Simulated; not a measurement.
Gas-phase electronic energies from the program, PBE0-D4/def2-TZVP geometries. CBS: MP2 limit from def2 TZ/QZ plus the TZ coupled-cluster correction, frozen cores. This one scheme is used for every species, atoms too. DFT in def2-TZVPP. B3LYP here is the variant with VWN-RPA as its local correlation; programs differ in this. HSE06 is defined as in plane-wave codes. No spin–orbit coupling; open shells (•) take unrestricted orbitals. Spin–orbit coupling would lower the free atoms: a little for Cl. Bonds to Ga, Se are less sure, by a few kJ/mol each and by 10 to 20 or more in all where they break to atoms, as the def2 sets lack core-valence functions. Scalar relativity is left out up to krypton. One conformer a species, not always the lowest.

`[CH3][Ga]([Cl])[SeH]` → Cl• + `[CH3][Ga][SeH]`•  (homolysis of the Cl–Ga bond)

`[CH3][Ga]([Cl])[SeH]`:

Z-matrix (Å, degrees):
```
C
Ga 1 1.950
H 1 1.090 2 111.3
H 1 1.092 2 109.3 3 120.9
H 1 1.092 2 109.4 3 -120.9
Cl 2 2.155 1 119.3 3 179.8
Se 2 2.319 1 125.9 3 -0.2
H 7 1.468 2 91.8 1 -180.0
```

`[CH3][Ga][SeH]`•:

Z-matrix (Å, degrees):
```
C
Ga 1 1.995
H 1 1.093 2 108.5
H 1 1.093 2 108.5 3 -118.1
H 1 1.089 2 111.8 3 120.9
Se 2 2.367 1 115.7 3 58.8
H 6 1.468 2 93.4 1 180.0
```

```csv
level,ΔE (eV)
ωB97X-V,4.70
BLYP,4.20
PBE0,4.52
B3LYP,4.31
HSE06,4.52
MP2/def2-SVP,4.56
MP2/def2-TZVPP,4.80
CCSD(T)/def2-TZVPP,4.56
```

What does CCSD(T)/CBS give? (An estimate is asked.)

The calculation gave: +4.74 eV. The listed levels differ from it by -0.04, -0.54, -0.22, -0.43, -0.22, -0.18, 0.06, -0.18 eV.

Largest T1 diagnostic among the species: 0.013.

Leaving LDA and LC-ωPBE aside and taking each functional with its dispersion term where it has one, the values, not all of them listed here, spread over 0.36 eV, from BLYP-D4 to B97M-V. LDA lies +0.65 eV from PBE without D4, its usual overbinding. From BLYP to BHLYP (50 % exact exchange), in def2-TZVPP and without D4, ΔE moves by +0.12 eV. At CCSD(T), def2-SVP lies −0.36 eV from the extrapolated value and def2-TZVPP −0.18 eV: correlation converges slowly with the basis, and small sets miss more of it in the bonded molecule than in its fragments.

CCSD(T)/CBS has its own doubt, a few kJ/mol and more with outer-core shells, so smaller differences from it don't rank the levels.

Wall-clock times of runs on species here (7 to 8 atoms): BLYP-D4/def2-TZVPP single point (2 runs), 1.3 to 3.2 s each; PBE0-D4/def2-TZVPP single point (2 runs), 2.6 to 4.4 s each; wB97X-V/def2-TZVPP single point (2 runs), 5.5 to 12 s each; CCSD(T)/def2-SVP single point (2 runs), 5.5 to 15 s each; PBE0-D4/def2-TZVP relaxation (2 runs), 58 to 73 s each; CCSD(T)/def2-TZVPP single point (2 runs), 88 s to 6.4 min each. They ran on 4 threads of Intel Xeon Platinum 8488C (where recorded). Some hosts were shared, and the program was a development build.
